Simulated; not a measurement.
Computed with an electronic-structure code on PBE0-D4/def2-TZVP structures; ΔE is electronic, products minus reactants. CCSD(T)/CBS adds triple-zeta CCSD(T) − MP2 to the extrapolated MP2 energy (def2 sets, frozen cores). This one scheme is used for every species. DFT in def2-TZVPP. For Br, Ga outer-core shells are correlated without core-valence functions, which leaves a few kJ/mol of doubt a bond. Scalar relativity is left out up to krypton. One conformer a species, not always the lowest.

`C[SiH2][GaH][Br]` + HBr → `[Br][GaH][Br]` + `C[SiH3]`  (cleavage of the Ga–Si bond)

Question: Is it downhill or uphill in electronic energy at CCSD(T)/CBS, and by how much? (Best estimate.)

Answer: the program gave: Downhill: ΔE = -107.6 kJ/mol.

Question: What do these levels give: revPBE-D4, r2SCAN0-D4, CAM-B3LYP-D4, PBE0, CAM-B3LYP, SCS-MP2/def2-QZVPP? (Estimate.)

Answer: Computed: revPBE-D4 -94.8, r2SCAN0-D4 -111.8, CAM-B3LYP-D4 -109.3, PBE0 -105.0, CAM-B3LYP -113.0, SCS-MP2/def2-QZVPP -117.2 kJ/mol.

Largest T1 diagnostic among the species: 0.011.

In def2-TZVPP, CCSD(T) changes the Hartree–Fock value by +28.3 kJ/mol (the triples alone add +2.4 kJ/mol) and MP2 changes it by +21.3 kJ/mol. From BLYP to BHLYP (50 % exact exchange), in def2-TZVPP and without D4, ΔE moves by −14.7 kJ/mol.

Wall-clock times of runs on species here (2 to 10 atoms): revPBE-D4/def2-TZVPP single point (4 runs), 0.59 to 2.1 s each; PBE0-D4/def2-TZVP vibrational analysis (4 runs), 3.5 s to 3.1 min each. They ran on 2 to 4 threads of various AMD EPYC and Arm Neoverse processors (where recorded). Some hosts were shared with other jobs. The program was a development build.
